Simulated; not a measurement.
Problem. All-electron atom: Bk3+ in [Rn] 5f8. Method: scalar-relativistic Kohn-Sham, PBE, spin-polarised, spherical densities, point nucleus; open shells are filled with parallel spins first (spin-orbit coupling, left out, can overturn this in heavy ions); computed with a radial shooting solver on a logarithmic mesh with Libxc functionals. Some entries of the table are withheld. Estimate them.

| orbital | occ. | eigenvalue (eV) | <r^2> (bohr^2) | <r> (bohr) |
|---|---|---|---|---|
| 1s down | 1 | -132401.1 | 0.0002237 | 0.01257 |
| 1s up | 1 | -132401.1 | 0.0002237 | 0.01257 |
| 2s up | 1 | -25292.41 | 0.003321 | 0.05275 |
| 2s down | 1 | -25292.39 | 0.003321 | 0.05275 |
| 2p up | 3 | -20567.99 | 0.003069 | 0.05000 |
| 2p down | 3 | -20567.97 | 0.003069 | 0.05000 |
| 3s up | 1 | -6514.518 | 0.02130 | 0.1363 |
| 3s down | 1 | -6513.757 | 0.02130 | 0.1363 |
| 3p up | 3 | -5220.809 | 0.02341 | 0.1420 |
| 3p down | 3 | -5220.003 | 0.02340 | 0.1419 |
| 3d up | 5 | -4197.112 | 0.01958 | 0.1295 |
| 3d down | 5 | -4196.480 | 0.01958 | 0.1295 |
| 4s up | 1 | -1731.585 | 0.09719 | 0.2935 |
| 4s down | 1 | -1731.100 | 0.09720 | 0.2935 |
| 4p up | 3 | -1310.363 | 0.1153 | 0.3188 |
| 4p down | 3 | -1309.966 | 0.1153 | 0.3188 |
| 4d up | 5 | -920.8388 | 0.1250 | 0.3298 |
| 4d down | 5 | -920.3946 | 0.1250 | 0.3298 |
| 4f up | 7 | -519.5944 | 0.1203 | 0.3215 |
| 4f down | 7 | -518.8719 | 0.1202 | 0.3214 |
| 5s up | 1 | -416.0344 | 0.4038 | 0.6012 |
| 5s down | 1 | -413.6763 | 0.4020 | 0.5998 |
| 5p up | 3 | -282.9348 | 0.5190 | 0.6802 |
| 5p down | 3 | -279.8687 | 0.5162 | 0.6783 |
| 5d up | 5 | -152.0775 | 0.7058 | 0.7887 |
| 5d down | 5 | -148.4306 | 0.7028 | 0.7867 |
| 6s up | 1 | (1) | 1.907 | 1.307 |
| 6s down | 1 | (2) | 1.944 | 1.319 |
| 6p up | 3 | -51.5386 | 2.915 | 1.613 |
| 6p down | 3 | -49.1271 | 3.016 | 1.640 |
| 5f up | 7 | -33.2356 | 1.591 | (3) |
| 5f down | 1 | -29.6488 | 1.692 | (4) |

Solution. 
(1) 6s up eigenvalue (eV): -83.7879
(2) 6s down eigenvalue (eV): -80.4543
(3) 5f up <r> (bohr): 1.150
(4) 5f down <r> (bohr): 1.179

Time and hardware: the run behind this took 0.4 s on one thread (processor not recorded).
